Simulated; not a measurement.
Species: neutral meitnerium. Configuration: [Rn] 5f14 6d7 7s2 (a chosen configuration; the ground configuration is not known).

All-electron calculation, scalar-relativistic Kohn-Sham, RPBE, spin-polarised, spherical densities, finite nucleus; open shells are filled with parallel spins first (spin-orbit coupling, left out, can overturn this in heavy ions); Fermi nuclear charge, rms radius 6.02 fm (estimated from 0.836 A^(1/3) + 0.57 fm). Program: a radial shooting solver on a logarithmic mesh with Libxc functionals.

Energy parts (eV):
| part | energy |
|---|---|
| total | -1186159.45 |
| kinetic | 1534236.31 |
| electron-nucleus | -3129278.24 |
| Hartree | 426540.82 |
| exchange-correlation | -17658.34 |

Orbitals (lengths in bohr, moments of r in powers of bohr; r(max) is where P^2 peaks; r(90%) holds 90 % of the orbital's charge):
| orbital | occ. | eigenvalue (eV) | r(max) | <r^4> | r(90%) | <1/r> |
|---|---|---|---|---|---|---|
| 1s up | 1 | -178474.9 | 0.005669 | 7.404e-08 | 0.0196 | 174.5 |
| 1s down | 1 | -178474.9 | 0.005669 | 7.404e-08 | 0.0196 | 174.5 |
| 2s up | 1 | -35844.61 | 0.03618 | 9.186e-06 | 0.0685 | 41.22 |
| 2s down | 1 | -35844.53 | 0.03618 | 9.186e-06 | 0.0685 | 41.22 |
| 2p up | 3 | -27453.51 | 0.03305 | 0.00001057 | 0.0708 | 30.22 |
| 2p down | 3 | -27453.43 | 0.03305 | 0.00001057 | 0.0708 | 30.22 |
| 3s up | 1 | -9527.710 | 0.1043 | 0.0003256 | 0.167 | 14.80 |
| 3s down | 1 | -9527.681 | 0.1043 | 0.0003256 | 0.167 | 14.80 |
| 3p up | 3 | -7279.183 | 0.1119 | 0.0004640 | 0.182 | 11.81 |
| 3p down | 3 | -7279.153 | 0.1119 | 0.0004640 | 0.182 | 11.81 |
| 3d up | 5 | -5831.953 | 0.09255 | 0.0003716 | 0.173 | 10.68 |
| 3d down | 5 | -5831.895 | 0.09255 | 0.0003716 | 0.173 | 10.68 |
| 4s up | 1 | -2673.188 | 0.2311 | 0.006117 | 0.344 | 6.478 |
| 4s down | 1 | -2673.120 | 0.2311 | 0.006117 | 0.344 | 6.478 |
| 4p up | 3 | -1944.667 | 0.2564 | 0.009640 | 0.386 | 5.346 |
| 4p down | 3 | -1944.608 | 0.2564 | 0.009639 | 0.386 | 5.346 |
| 4d up | 5 | -1393.446 | 0.2590 | 0.01174 | 0.408 | 4.793 |
| 4d down | 5 | -1393.374 | 0.2590 | 0.01174 | 0.408 | 4.793 |
| 4f up | 7 | -869.8801 | 0.2189 | 0.01092 | 0.402 | 4.440 |
| 4f down | 7 | -869.8112 | 0.2189 | 0.01091 | 0.402 | 4.440 |
| 5s up | 1 | -668.8840 | 0.4626 | 0.09098 | 0.673 | 3.053 |
| 5s down | 1 | -668.7162 | 0.4626 | 0.09100 | 0.673 | 3.053 |
| 5p up | 3 | -428.8337 | 0.5266 | 0.1633 | 0.780 | 2.521 |
| 5p down | 3 | -428.6935 | 0.5266 | 0.1633 | 0.780 | 2.521 |
| 5d up | 5 | -231.1807 | 0.5807 | 0.2886 | 0.902 | 2.145 |
| 5d down | 5 | -231.0518 | 0.5808 | 0.2880 | 0.901 | 2.145 |
| 5f up | 7 | -50.0041 | 0.6541 | 0.8764 | 1.18 | 1.677 |
| 5f down | 7 | -49.7070 | 0.6539 | 0.8553 | 1.18 | 1.682 |
| 6s up | 1 | -112.1338 | 0.9321 | 1.762 | 1.41 | 1.355 |
| 6s down | 1 | -111.4791 | 0.9306 | 1.734 | 1.41 | 1.361 |
| 6p up | 3 | -51.0762 | 1.136 | 4.716 | 1.81 | 1.036 |
| 6p down | 3 | -49.7666 | 1.131 | 4.627 | 1.80 | 1.043 |
| 6d up | 5 | -6.5416 | 1.538 | 39.48 | 3.03 | 0.6601 |
| 6d down | 2 | -4.8831 | 1.532 | 49.47 | 3.17 | 0.6493 |
| 7s up | 1 | -8.5518 | 2.256 | 102.2 | 3.90 | 0.4781 |
| 7s down | 1 | -7.2890 | 2.296 | 122.8 | 4.09 | 0.4609 |

The highest occupied level is 6d down at -4.883 eV. The spin density at the nucleus is 13.6 e/bohr^3 (1s -0.1, 2s -6.6, 3s 2.4, 4s 4.2, 5s 0.9, 6s -98.9, 7s 111.6). Summed over all electrons, <r^2> = 81.95 bohr^2, which gives a Langevin (diamagnetic) susceptibility term of -64.9 x 10^-6 cm^3/mol.

Time and hardware: the run behind this took 0.52 s on one thread of Arm Neoverse N1. The host was shared with other jobs.
